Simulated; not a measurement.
Results of a calculation; reference values are marked as such.
Task: Code: a radial shooting solver on a logarithmic mesh with Libxc functionals. Model: scalar-relativistic Kohn-Sham, PBE, spin-polarised, spherical densities, finite nucleus; open shells are filled with parallel spins first (spin-orbit coupling, left out, can overturn this in heavy ions); Fermi nuclear charge, rms radius of each element as measured or else 0.836 A^(1/3) + 0.57 fm. Response by self-consistent Sternheimer equations with the Hartree and adiabatic LDA kernel, the relativistic mass of each level held fixed and spin-orbit coupling left out. For heavy and open-shell atoms this level of theory can miss by tens of per cent. Estimate the static dipole polarisabilities of No+ ([Rn] 5f14 7s1) and P+ ([Ne] 3s2 3p2) and the C6 coefficients of the three pairs.

Result: alpha = 44.50 and 14.30 bohr^3; C6 = 367.0 (No+-No+), 158.8 (No+-P+), 73.32 (P+-P+) hartree bohr^6.

Of two timed runs behind this, the shorter needed 0.55 s of wall time and the longer 2.8 s, on one thread (processor not recorded).
